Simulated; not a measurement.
Program: an electronic-structure code.

input.yaml

```yaml
crystal:
  periodic: [false, false, false]
  atoms:
    - { symbol: C, position_ang: [-0.36607, 0.380084, -0.311942] }
    - { symbol: S, position_ang: [0.03126, -1.364075, 0.065918] }
    - { symbol: Au, position_ang: [1.827085, -1.250183, 1.450035] }
    - { symbol: H, position_ang: [-1.243319, 0.319744, -0.990166] }
    - { symbol: H, position_ang: [0.453119, 0.896454, -0.847433] }
    - { symbol: H, position_ang: [-0.660074, 0.953875, 0.587389] }
basis:
  gaussian: { orbitals: def2-SVP }
hamiltonian:
  xc: pbe
neb:
  order_check: false
  images: 7
  f_tol: 0.05
  max_iterations: 8
  max_displacement: 0.02
  optimiser: lbfgs
  final_atoms:
    - { symbol: C, position_ang: [-0.48371427, 0.87889688, -0.09225021] }
    - { symbol: S, position_ang: [-0.36642726, -0.76238507, 0.22575365] }
    - { symbol: Au, position_ang: [1.69803513, -1.80138224, 0.99488935] }
    - { symbol: H, position_ang: [-0.1336844, -1.21944069, -1.040747] }
    - { symbol: H, position_ang: [0.07364545, 1.34782993, -0.91637439] }
    - { symbol: H, position_ang: [-0.74585367, 1.4923802, 0.7825296] }
  initial_path: idpp
  relax_end_points: true
```

Command:

```bash
$ dft run input.yaml --threads 1 --pin off --max-ram 2048MiB --backend cpu --events-out ev --progress --plain --runs-dir out
```

**Question.** Does this input run?

**Answer.** The input was rejected before any iteration.

```
Error: invalid value for `basis.gaussian`: such a run doesn't read neb.relax_end_points; remove what it names
```

Time and hardware: the PBE/def2-SVP path search behind this (6 atoms in its input) lasted 0.01 s of wall time on one thread of Arm Neoverse V2. The host was shared, and the program was a development build.
